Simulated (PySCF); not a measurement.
# Electron correlation in Rf⁹⁰⁺ (rutherfordium, charge +90)

[Ne] 3s2 3p2, high-spin 3P determinant. All numbers are calculated (PySCF 2.14, no relativity, point nucleus, in an even-tempered Gaussian basis (16 s from 36 bohr⁻², ratio 2.5; 10 p from 47 bohr⁻², ratio 2.5; 4 d from 180 bohr⁻², ratio 2.7; 4 f from 260 bohr⁻², ratio 2.7)). Frozen: 1s2; 12 electrons correlated; the 17 highest virtual orbitals of each spin left out.

```
  level  correlation energy (mhartree)
   CCSD                        -591.64
    (T)                          -1.06
CCSD(T)                        -592.70
```

Diagnostics: T1 = 0.00046, D1 = 0.0020, largest double amplitude 0.081.

A non-relativistic calculation at this Z misses sizeable relativistic shifts. Spin-orbit coupling is strong in this species (close to jj coupling), so the high-spin LS determinant is a model state, not a physical level.

Cost of the coupled-cluster step: of the order of 30 core-seconds, for 12 correlated electrons.

Iterations:

```
CC2 = 0
CCSD nocc = (np.int64(7), np.int64(5)), nmo = (76, 76)
frozen orbitals [[0, 77, 78, 79, 80, 81, 82, 83, 84, 85, 86, 87, 88, 89, 90, 91, 92, 93], [0, 77, 78, 79, 80, 81, 82, 83, 84, 85, 86, 87, 88, 89, 90, 91, 92, 93]]
max_cycle = 100
direct = 0
conv_tol = 1e-08
conv_tol_normt = 1e-06
diis_space = 8
diis_start_cycle = 0
Init t2, MP2 energy = -0.541388346615653
Init E_corr(UCCSD) = -0.541388346616009
cycle = 1  E_corr(UCCSD) = -0.575492097795289  dE = -0.0341037512  norm(t1,t2) = 0.0189326
cycle = 2  E_corr(UCCSD) = -0.585993401009699  dE = -0.0105013032  norm(t1,t2) = 0.00689269
cycle = 3  E_corr(UCCSD) = -0.591706068386484  dE = -0.00571266738  norm(t1,t2) = 0.00257255
cycle = 4  E_corr(UCCSD) = -0.591637594940129  dE = 6.84734464e-05  norm(t1,t2) = 5.07309e-05
cycle = 5  E_corr(UCCSD) = -0.59163888242298  dE = -1.28748285e-06  norm(t1,t2) = 1.30271e-06
cycle = 6  E_corr(UCCSD) = -0.591638609634623  dE = 2.72788357e-07  norm(t1,t2) = 1.13223e-07
cycle = 7  E_corr(UCCSD) = -0.591638634859785  dE = -2.52251621e-08  norm(t1,t2) = 1.86381e-08
cycle = 8  E_corr(UCCSD) = -0.591638640691579  dE = -5.83179371e-09  norm(t1,t2) = 7.50294e-09
UCCSD converged
E(UCCSD) = -22738.08045159119  E_corr = -0.5916386406915789
UCCSD(T) correction = -0.00106315554182929
```

At this charge a non-relativistic calculation is a model, useful for the Z dependence of the correlation energy.

Spin-orbit coupling is strong in this species, so the high-spin LS determinant is a model state.
